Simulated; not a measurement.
Consider the redistribution: `C[B](C)[InH2]` + `CC[SiH3]` → `CB(C)[SiH3]` + `C[CH2][InH2]`.

Calculated with an electronic-structure code (gas phase, PBE0-D4/def2-TZVP geometries, no zero-point term in ΔE). CBS: MP2 limit from def2 TZ/QZ plus the TZ coupled-cluster correction, frozen cores. DFT in def2-TZVPP. Elements past krypton have def2 core potentials. For In outer-core shells are correlated without core-valence functions, which leaves a few kJ/mol of doubt a bond.

```csv
level,ΔE (kJ/mol)
PBE0-D4,26.0
r2SCANh-D4,27.8
r2SCAN0-D4,28.8
CCSD(T)/def2-TZVPP,27.3
```

(1) What does CCSD(T)/CBS give? (Best estimate.)

Largest T1 diagnostic among the species: 0.013.

Answers

(1) The program gave: +27.1 kJ/mol. The listed levels differ from it by -1.1, 0.7, 1.7, 0.2 kJ/mol.

Leaving LDA and LC-ωPBE aside and taking each functional with its dispersion term where it has one, the values, not all of them listed here, spread over 6.4 kJ/mol, from B97M-V to ωB97M-V. From BLYP to BHLYP (50 % exact exchange), in def2-TZVPP and without D4, ΔE moves by +4.1 kJ/mol. At CCSD(T), def2-SVP lies −3.2 kJ/mol from the extrapolated value and def2-TZVPP +0.2 kJ/mol.

CCSD(T)/CBS has its own doubt, a few kJ/mol and more with outer-core shells, so smaller differences from it don't rank the levels.

Wall times of runs on species here (10 to 13 atoms): LC-wPBE/def2-TZVPP single point (2 runs), 1.6 to 2.3 s each on 4 threads; PBE0-D4/def2-TZVP vibrational analysis (4 runs), 91 s to 1.8 min each on 2 to 4 threads. They ran on Arm Neoverse V2 or Intel Xeon Platinum 8581C (where recorded). Some hosts were shared with other jobs. The program was a development build.
